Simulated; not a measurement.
Ionisation ladder of protactinium, from Pa38+ to Pa43+. Each ion is in the ground configuration listed by NIST, and IE = E(next ion) - E(this ion). All-electron calculation, Dirac Kohn-Sham, PBE, spin-unpolarised, spherical densities, finite nucleus; open shells fill j = l - 1/2 first; Fermi nuclear charge, rms radius 5.6995 fm. Program: a radial shooting solver on a logarithmic mesh with Libxc functionals.

species	configuration	E (hartree)	IE, Delta-SCF (eV)	-e(HOMO) (eV)	HOMO	IE, NIST (eV)	kind	error (eV)
Pa38+	[Kr] 4d10 4f7	-26480.0950	1678.3	1643.8	4f7/2	1670	theory	+8.3
Pa39+	[Kr] 4d10 4f6	-26418.4184	1761.9	1726.6	4f5/2	1760	theory	+1.9
Pa40+	[Kr] 4d10 4f5	-26353.6684	1833.3	1797.4	4f5/2	1830	theory	+3.3
Pa41+	[Kr] 4d10 4f4	-26286.2976	1905.6	1869.3	4f5/2	1910	theory	-4.4
Pa42+	[Kr] 4d10 4f3	-26216.2677	1979.0	1942.1	4f5/2	1980	theory	-1.0
Pa43+	[Kr] 4d10 4f2	-26143.5413	2053.4	2016.0	4f5/2	2060	theory	-6.6

Reference values: NIST Atomic Spectra Database (exp. = measured, semi-emp. = semi-empirical, theory = theoretical value adopted there). The ionisation energy per charge of the ion left behind rises most, in proportion, at Pa39+ ([Kr] 4d10 4f6), from 43.033 to 44.048 eV. Spin polarisation and multiplet splitting are left out, so open shells lie too high by an amount that depends on their filling.

Beside tabulated values, note that spin-unpolarised runs miss the spin-polarisation part of the exchange energy of open shells.

Timing: 7 timed runs behind this took 0.17 to 6.1 s of wall time each (median 0.21 s), on one thread (processor not recorded).
